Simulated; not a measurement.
The gradient vanishes at this geometry of CHCl (point group Cs).

```xyz
3

C      0.1752     0.0000    -0.5883
H      1.0132     0.0000     0.1607
Cl    -1.1885     0.0000     0.4276
```
Charge 0, spin multiplicity 1.

Question: Is this stationary point a minimum or a saddle point for PBE/def2-TZVP, restricted? Give the evidence from the Hessian.

Answer: Minimum. Modes (cm⁻¹): 797, 1194, 2794. The multiplicity was held at 1; other spin states were not compared, and one may lie lower.
